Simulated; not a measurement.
Reactions of C₂H₆TeZn, SMILES `[CH3][Zn][Te]C`.

Gas-phase electronic energies from the program, PBE0-D4/def2-TZVP geometries. CCSD(T)/CBS is the MP2 limit (def2-TZVPP, def2-QZVPP) plus CCSD(T) − MP2 in def2-TZVPP, frozen cores. This one scheme is used for every species. Triplets are unrestricted, without spin–orbit coupling. def2 core potentials past Kr. For As, Te outer-core shells are correlated without core-valence functions, which leaves a few kJ/mol of doubt a bond. Scalar relativity is left out up to krypton. Each species was taken in one conformer, which may not be the lowest.

Order these by ΔE at CCSD(T)/CBS, lowest first. (Best estimate.)
A. `[CH3][Zn][Te]C` + `O[AsH2]` → `C[Te][AsH]O` + `[CH3][ZnH]`
B. `[CH3][Zn][Te]C` → `[CH2]` (triplet) + `[CH3][Zn][TeH]`
C. `[CH3][Zn][Te]C` + ethane → `CC[Te]C` + `[CH3][ZnH]`
D. `[CH3][Zn][Te]C` + `BF` → `C[Te]BF` + `[CH3][ZnH]`

A (+12.2 kcal/mol), D (+15.1 kcal/mol), C (+36.7 kcal/mol), B (+103.3 kcal/mol).

Largest T1 diagnostic: 0.014, for `[CH3][ZnH]`.

Wall-clock times of runs on species here: PBE0-D4/def2-TZVP vibrational analysis (10 runs), 1.9 s to 2.5 min each. They ran on 2 to 4 threads of various AMD EPYC, Arm Neoverse and Intel Xeon processors (where recorded). Some shared hosts; development build.
